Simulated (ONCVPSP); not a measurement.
**Pseudopotential generation for francium: ONCV, PBE, scalar-relativistic.**

| Property | Result |
| --- | --- |
| Element | francium (Fr) |
| Generator | ONCVPSP 4.0.1 |
| Type | optimised norm-conserving Vanderbilt (ONCV) |
| Functional | PBE |
| Relativity | scalar-relativistic |
| Frozen core | [Xe] 4f14 5d10 |
| Valence charge | 9 |
| Reference configuration | 6s2 6p6 7s0.75 (charge +0.25) |
| Partial waves | 6s+7s: rc 3.00 bohr, ncon 3, nbas 6, qcut 4.1 1/bohr, 2 projectors; 6p: rc 2.70 bohr, ncon 5, nbas 8, qcut 5.8 1/bohr, 3 projectors, debl 1.5 Ha; d scattering state at 0.31 Ha: rc 3.10 bohr, ncon 3, nbas 6, qcut 3.1 1/bohr, 3 projectors, debl 3.3 Ha |
| Local potential | polynomial inside 2.15 bohr (lpopt 2, dvloc0 0 Ha) |
| Core correction | Teter function, fcfact 2, rcfact 1.1 |

In the d channel the program set the typed energies aside and used 0.050, 3.350, 6.650 Ha.

**Question.** Does the generator finish with these settings?

**Answer.** Yes, a potential is produced and its reference levels are reproduced.

**Question.** Estimate the cutoffs (Ha) at which the residual kinetic energy of the hardest occupied pseudo-wave falls to 1 and 0.1 mHa per electron.

**Answer.** 11 Ha and 13 Ha.

**Question.** Does the potential have ghost states?

**Answer.** No bound ghost flagged; no localised positive-energy state flagged.

**Question.** Which valence shell sets the plane-wave cutoff?

**Answer.** 6p: 11 Ha for 1 mHa per electron, against 5 Ha for 6s.

**Question.** Tests: 6s2 6p6 7s1; 6s2 6p6 7s0; 6s2 6p6 7s0.5; 6s2 6p5 7s1. Which has the largest error in its energy relative to the reference configuration, and how large is it?

**Answer.** 6s2 6p5 7s1, with -13 meV (all-electron minus pseudo) on +15.62 eV.

The ONCVPSP run behind this took 5.6 s of wall time on one thread (processor not recorded).
